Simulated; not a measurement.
Energy profile

The step: C₃H₉Ga ([CH3][Ga]([CH3])[CH3]) + C₂H₃ ([CH][CH2]) → C₃H₈Ga ([CH2][Ga]([CH3])[CH3]) + C₂H₄ (C=C); bonds formed: H1–C6; bonds broken: H1–C2 (atoms numbered as in the saddle structure below).

| atom | x (Å) | y (Å) | z (Å) |
| --- | --- | --- | --- |
| H1 | 1.4461 | -0.7362 | -0.4856 |
| C2 | 1.6383 | 0.1912 | 0.3293 |
| Ga3 | -0.1502 | 0.9581 | 0.5746 |
| C4 | -1.3560 | 0.1775 | 1.9312 |
| C5 | -0.7717 | 2.4219 | -0.5935 |
| C6 | 1.1922 | -1.8486 | -1.3816 |
| C7 | 0.0327 | -2.4325 | -1.1964 |
| H8 | 2.0795 | -0.3231 | 1.1838 |
| H9 | 2.3812 | 0.8122 | -0.1734 |
| H10 | -1.0640 | -0.8377 | 2.2075 |
| H11 | -2.3948 | 0.1687 | 1.5931 |
| H12 | -1.3206 | 0.7865 | 2.8408 |
| H13 | -1.3904 | 2.0021 | -1.3938 |
| H14 | 0.0536 | 2.9614 | -1.0609 |
| H15 | -1.3953 | 3.1337 | -0.0475 |
| H16 | 1.9721 | -2.0540 | -2.1057 |
| H17 | -0.3024 | -3.2671 | -1.8113 |
| H18 | -0.6504 | -2.1140 | -0.4107 |

Electronic energies by CCSD(T) at an estimated basis limit (MP2 extrapolated from triple and quadruple zeta, plus CCSD(T) − MP2 in triple zeta), on PBE0-D4/def2-TZVP structures; C5H12Ga, doublet; no counterpoise correction; spin–orbit coupling, which lowers free halogen atoms and radicals such as OH and SH, is left out. Basis: def2-TZVPP and def2-QZVPP; cores frozen in the correlated methods; orbitals are unrestricted. Filled d shells of the heavier atoms are correlated. The def2 sets are not built for correlating such inner shells, so the correlated values are less sure here. Extrapolation: Hartree–Fock as exp(−7.88 √X), correlation as X^−2.97.

(1) Give the profile in kcal/mol, counted from the separated reactants. (To be estimated.)

No T1 diagnostic of these runs exceeds 0.042. ⟨S²⟩ of the unrestricted Hartree–Fock references: 0.76 to 0.96 (a pure state has 0.75). The unrestricted reference is spin-contaminated, which hurts MP2 most.

Answers

(1) The calculation gives:
```tsv
point	kcal/mol
separated: C3H9Ga (linked as [CH3][Ga]([CH3])[CH3]; H1, C2, Ga3, C4, C5, H8, H9, H10, H11, H12, H13, H14, H15; singlet) + C2H3 (linked as [CH][CH2]; C6, C7, H16, H17, H18; doublet)	0.00
start structure	-6.77
saddle	7.61
end structure	-18.89
separated: C2H4 (linked as [CH2][CH2]; H1, C6, C7, H16, H17, H18; singlet) + C3H8Ga (linked as [CH2][Ga]([CH3])[CH3]; C2, Ga3, C4, C5, H8, H9, H10, H11, H12, H13, H14, H15; doublet)	-12.89
```

For scale, one of the runs: CCSD(T)/def2-TZVPP, 371 basis functions, launched by `dft run in.yaml --threads 4 --pin off --events-out ev --progress --plain --max-ram 63488MiB --backend cuda --devices 0, --max-vram 37GiB`. Hardware: 4 CPU threads of an AMD EPYC 7R13 and a share of one NVIDIA H100, shared host. Wall time 49 s; peak host memory 2.6 GiB.
